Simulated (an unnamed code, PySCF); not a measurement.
This unnamed-code input computes a SVWN5/def2-TZVPD energy:

Unnamed-code input:
```yaml
crystal:
  periodic: [false, false, false]
  atoms:
    - {symbol: C, position_ang: [1.54950262, 0.03541386, -0.03666936]}
    - {symbol: C, position_ang: [0.07274314, 0.11773600, 0.06451624]}
    - {symbol: C, position_ang: [-0.96170164, 0.80437000, 0.49431824]}
    - {symbol: C, position_ang: [-1.13702037, -0.61306389, -0.30810985]}
    - {symbol: H, position_ang: [1.94832719, -0.87013057, 0.44491615]}
    - {symbol: H, position_ang: [1.89228484, 0.00110116, -1.08181019]}
    - {symbol: H, position_ang: [2.02253847, 0.90412733, 0.44170104]}
    - {symbol: H, position_ang: [-1.47315837, -1.50156545, 0.24513677]}
    - {symbol: H, position_ang: [-1.53113469, -0.60026836, -1.33427542]}
basis:
  gaussian:
    orbitals: def2-TZVPD
hamiltonian:
  xc: {name: SVWN5}
total_charge: -1
output: {forces: true}
```

Problem. Write the same calculation for PySCF and say what it gives.

Solution. 
```python
from pyscf import gto, scf, dft

mol = gto.M(
    atom='''
    C     1.54950262    0.03541386   -0.03666936
    C     0.07274314    0.11773600    0.06451624
    C    -0.96170164    0.80437000    0.49431824
    C    -1.13702037   -0.61306389   -0.30810985
    H     1.94832719   -0.87013057    0.44491615
    H     1.89228484    0.00110116   -1.08181019
    H     2.02253847    0.90412733    0.44170104
    H    -1.47315837   -1.50156545    0.24513677
    H    -1.53113469   -0.60026836   -1.33427542
    ''',
    basis='def2-tzvpd',
    charge=-1,
    spin=0,
    verbose=4,
)

mf = dft.RKS(mol, xc='svwn').density_fit(auxbasis='def2-universal-jkfit')
mf.grids.level = 3
mf.conv_tol = 1e-9
mf.max_cycle = 100
mf.max_memory = 1500
mf.kernel()
if not mf.converged:
    mf = mf.newton()
    mf.kernel(mf.make_rdm1())
mf.analyze()
```
It gives -153.91465 Eh, and the unnamed code -153.91457 Eh, a difference of 0.07 mEh, from the treatment of integrals and grids.
